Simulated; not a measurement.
All-electron atom: Dy2+ in [Xe] 4f9 5f1 (not the ground configuration).

Calculated with a radial shooting solver on a logarithmic mesh with Libxc functionals: Dirac Kohn-Sham, BLYP, spin-unpolarised, spherical densities, point nucleus; open shells fill j = l - 1/2 first.

Energy parts (hartree):
| part | energy |
|---|---|
| total | -12167.8464 |
| kinetic | 13350.7866 |
| electron-nucleus | -29944.7291 |
| Hartree | 4690.4959 |
| exchange-correlation | -264.3997 |

Orbitals (lengths in bohr, moments of r in powers of bohr):
orbital  occ.  eigenvalue (hartree)      <r^2>       <r^4>      <r>
1s1/2       2             -1971.054  0.0006092   9.911e-07  0.02111
2s1/2       2             -328.8664   0.009459   0.0001552  0.08921
2p1/2       2             -312.8073   0.006845  0.00009553  0.07437
2p3/2       4             -283.3892   0.008072   0.0001279  0.08143
3s1/2       2             -73.97399    0.06277    0.005960   0.2341
3p1/2       2             -66.97291    0.05828    0.005383   0.2238
3p3/2       4             -60.86524    0.06523    0.006692   0.2372
3d3/2       4             -48.83608    0.05172    0.004771   0.2096
3d5/2       6             -47.50254    0.05365    0.005103   0.2138
4s1/2       2             -15.42072     0.3166      0.1459   0.5294
4p1/2       2             -12.65922     0.3318      0.1648   0.5397
4p3/2       4             -11.28896     0.3700      0.2050   0.5702
4d3/2       4              -6.74171     0.4205      0.2881   0.6018
4d5/2       6              -6.49290     0.4355      0.3092   0.6125
4f5/2       6              -1.07920     0.8371       1.876   0.8025
4f7/2       3              -1.04451     0.8647       2.019   0.8147
5s1/2       2              -2.66401      1.829       4.935    1.276
5p1/2       2              -1.89559      2.285       7.988    1.421
5p3/2       4              -1.70616      2.592       10.28    1.513
5f5/2       1              -0.22473      35.48        1925    5.606
5f7/2       0              -0.22435      35.66        1943    5.621

The highest occupied level is 5f5/2 at -6.115 eV. The density falls to 0.001 e/bohr^3 at r = 3.90 bohr. Summed over all electrons, <r^2> = 69.86 bohr^2, which gives a Langevin (diamagnetic) susceptibility term of -55.3 x 10^-6 cm^3/mol.

The calculation behind this took 0.2 s of wall time on one thread of Intel Xeon Platinum 8375C. The host was shared, so the time is rough.
